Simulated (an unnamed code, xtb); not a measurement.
**Relative energy of two structures of CH3GeN−**

Structure a: the doublet with the links of `[N-]=[CH][GeH2]`. Structure b: a doublet given by its coordinates. Both are isolated ions in the gas phase, relaxed with B3LYP-D3(BJ)/def2-SVPD; the shapes shown needn't be the lowest conformers.

a (Å):

```csv
atom,x (Å),y (Å),z (Å)
C,-0.5166,-0.5603,1.5671
Ge,-0.5069,0.2676,-0.4302
N,0.3824,-0.6106,2.3953
H,-1.5433,-0.9728,1.7595
H,-1.9338,0.9879,-0.1415
H,-1.2743,-1.0525,-0.9839
```

b (Å):

```tsv
atom	x (Å)	y (Å)	z (Å)
C	-0.9313	0.1547	1.6780
Ge	-0.3756	-0.7112	-0.9472
N	-1.2835	-0.6731	0.7765
H	-0.1041	0.9010	1.5644
H	-1.4405	0.1884	2.6660
H	-1.2908	-1.9230	-1.5303
```

Close contacts (Å): C1–N3 1.27, Ge2–N3 1.95, C1–H4 1.12, C1–H5 1.11, Ge2–H6 1.63.

Problem. Estimate E(b) − E(a) at the level CCSD(T)/def2-SVPD.

Solution. Calculated at CCSD(T)/def2-SVPD: E(b) − E(a) = −33.4 kJ/mol, so structure b lies lower.

Level by level:

| level | geometry | E(b) − E(a) (kJ/mol) | departure from the last row (kJ/mol) | job, with rough time for the two |
| --- | --- | --- | --- | --- |
| B3LYP-D3(BJ)/def2-SVPD | B3LYP-D3(BJ)/def2-SVPD | −26.4 | +7.0 | optimisation, 69 s |
| HF/def2-SVPD | B3LYP-D3(BJ)/def2-SVPD | −22.4 | +11.0 | part of the CCSD(T) run |
| MP2/def2-SVPD | B3LYP-D3(BJ)/def2-SVPD | −49.6 | −16.2 | part of the CCSD(T) run |
| CCSD(T)/def2-SVPD | B3LYP-D3(BJ)/def2-SVPD | −33.4 |  | single point, 55 s |

None of the levels shown reverses the order. The largest departure from CCSD(T)/def2-SVPD is that of MP2/def2-SVPD, 16.2 kJ/mol. Levels run at GFN2-xTB geometries aren't shown.

With harmonic frequencies from B3LYP-D3(BJ)/def2-SVPD (ideal gas, rigid rotor, one conformer each, 200 K, 1 atm): on the last row, ΔE + ΔZPE = −19.9 kJ/mol. A mode under 50 cm⁻¹ makes harmonic enthalpies and free energies unreliable, so none is given.

Open shells are spin-unrestricted, with notable spin contamination under HF/def2-SVPD, MP2/def2-SVPD, CCSD(T)/def2-SVPD. The correlated steps freeze 11 core orbitals; the filled d shell of Ge is correlated, in a basis made for valence electrons. Programs: unnamed code; the last row on 2 threads of Intel(R) Xeon(R) Platinum 8259CL CPU @ 2.50GHz (Skylake/Cascade Lake) on a shared host.
